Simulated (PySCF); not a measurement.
C3H4Cl2Si, SMILES Cl[Si](C)(C#C)Cl. Atoms are numbered in the order given.

```xyz
10

C      2.9592     0.3921     0.0000
C      1.7680     0.1466     0.0000
Si    -0.0069    -0.2669     0.0000
C     -0.2994    -2.0939     0.0000
Cl    -0.8650     0.5840     1.6699
Cl    -0.8650     0.5840    -1.6699
H      4.0119     0.6155     0.0000
H      0.1531    -2.5468    -0.8950
H     -1.3783    -2.3080     0.0000
H      0.1531    -2.5468     0.8950
```
Charge 0, spin multiplicity 1.

Geometry optimised at PBE0-D3(BJ)/def2-SVP.

Level of theory: PBE0/def2-TZVP run with PySCF.

Atomic charges (e):

```tsv
atom	Mulliken	IAO	Löwdin	meta-Löwdin
C1	-0.16	-0.16	-0.06	-0.12
C2	-0.18	-0.36	-0.20	-0.32
Si3	0.61	1.15	-0.39	1.00
C4	-0.48	-0.76	-0.43	-0.62
Cl5	-0.22	-0.31	0.26	-0.29
Cl6	-0.22	-0.31	0.26	-0.29
H7	0.19	0.21	0.13	0.18
H8	0.15	0.18	0.14	0.15
H9	0.16	0.18	0.14	0.15
H10	0.15	0.18	0.14	0.15
```

Question: Give the Mayer and Wiberg (Löwdin basis) orders of the bonds. (Estimate from the structure and the level; the computed values follow.)

Answer: 
```
bond     Mayer  Wiberg
-------  -----  ------
C1–C2     2.69    2.99
C2–Si3    1.01    1.13
Si3–C4    1.05    1.22
Si3–Cl5   1.16    1.78
Si3–Cl6   1.16    1.78
C1–H7     0.97    0.92
C4–H8     0.93    0.89
C4–H9     0.94    0.89
C4–H10    0.93    0.89
```
